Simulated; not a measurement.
Results of a calculation; reference values are marked as such.
Ra XLIX, 40 electrons, occupied as [Kr] 4d4 (the NIST ground configuration). Level of theory: scalar-relativistic Kohn-Sham, BLYP, spin-polarised, spherical densities, finite nucleus; open shells are filled with parallel spins first (spin-orbit coupling, left out, can overturn this in heavy ions); Fermi nuclear charge, rms radius 5.7211 fm (a radial shooting solver on a logarithmic mesh with Libxc functionals).

Normalised radial functions P(r) = r R(r), r in bohr:

r         4p down
0.001875   0.0286
0.002384   0.0419
0.00303    0.0613
0.003852   0.0893
0.004897   0.1291
0.006225   0.1849
0.007914   0.2609
0.009981   0.3574
0.01269    0.4820
0.01613    0.6267
0.0205     0.7741
0.02607    0.8887
0.03314    0.9124
0.04212    0.7717
0.05355    0.4054
0.06753   -0.1571
0.08585   -0.8171
0.1091    -1.2588
0.1387    -1.1245
0.1764    -0.2639
0.2242     0.9974
0.285      1.9329
0.3624     1.9779
0.457      1.3137
0.5809     0.5462
0.7385     0.1338
0.9388     0.0174

4p down: eigenvalue -2901.8 eV, 2 radial nodes at r = 0.0637, 0.186 bohr, <r> = 0.330 bohr, 90 % of the charge inside 0.471 bohr.

Run time: the calculation behind this took 0.2 s of wall time on one thread (processor not recorded).
